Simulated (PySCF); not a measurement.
**Lu(CH3)3 at several levels of theory**

Computed with PySCF 2.14.0 (density fitting, no spin-orbit coupling) at the geometry relaxed with PBE0:

```xyz
13
Lu(CH3)3 (singlet in the valence; each metal's 4f electrons, 14 of them, lie in its core potential, out of spins and levels)
Lu    0.0000    0.0000   -0.6786
C     2.2204   -0.0036   -0.0067
H     2.9480    0.2898   -0.7895
H     2.3745    0.7107    0.8257
H     2.5487   -0.9931    0.3666
C    -1.1071    1.9247   -0.0067
H    -1.7250    2.4082   -0.7895
H    -1.8027    1.7010    0.8257
H    -0.4143    2.7037    0.3666
C    -1.1133   -1.9211   -0.0067
H    -1.2231   -2.6980   -0.7895
H    -0.5718   -2.4117    0.8257
H    -2.1343   -1.7107    0.3666
```

```json
{"level": "PBE0", "basis": "Lu lcecp-1-SVP with ECP60, C def2-SVP, H def2-SVP", "state": "singlet", "HOMO (eV)": "-6.30", "gap (eV)": "4.60", "charge on Lu1 (e)": "1.06", "population of f-type functions on Lu1 (polarisation alone where 4f lies in the core)": "0.03", "dipole about the centre of mass (D)": "3.49", "largest force component (eV/Å)": "0.01"}
{"level": "r2SCAN", "basis": "the same", "state": "singlet", "HOMO (eV)": "-5.28", "gap (eV)": "3.27", "charge on Lu1 (e)": "1.06", "population of f-type functions on Lu1 (polarisation alone where 4f lies in the core)": "0.03", "dipole about the centre of mass (D)": "3.47", "largest force component (eV/Å)": "0.12"}
{"level": "revPBE", "basis": "the same", "state": "singlet", "HOMO (eV)": "-4.99", "gap (eV)": "2.74", "charge on Lu1 (e)": "0.91", "population of f-type functions on Lu1 (polarisation alone where 4f lies in the core)": "0.02", "dipole about the centre of mass (D)": "3.22", "largest force component (eV/Å)": "0.27"}
```

In the lcecp rows the 4f levels are missing from HOMO and gap, and the state counts the valence alone.

Charges are Mulliken's, which hang on the basis. The relaxation used the grid (50, 194), these runs (75, 302) or, all-electron (x2c bases, spin-free X2C Hamiltonian), (99, 590).

What does PBE0 with Lu lcecp-1-TZVP with ECP60, C def2-TZVP, H def2-TZVP give here?

state singlet, HOMO (eV) -6.39, gap (eV) 4.63, charge on Lu1 (e) 1.49, population of f-type functions on Lu1 (polarisation alone where 4f lies in the core) 0.02, dipole about the centre of mass (D) 3.65, largest force component (eV/Å) 0.30. Time: 38 s on 2 threads of Arm Neoverse V2 (shared host), from free ions and atoms.

In the first row's basis the gap widens with exact exchange: 2.7 to 3.3 eV for revPBE, r2SCAN (none); 4.6 eV for PBE0 (a fixed share).

No frequency check is given that shows the relaxed geometry to be a minimum, and it was reached by following one of several unstable modes of a saddle point. An lcecp potential fixes the number of 4f electrons, so in runs with it no electron can move into or out of that shell.
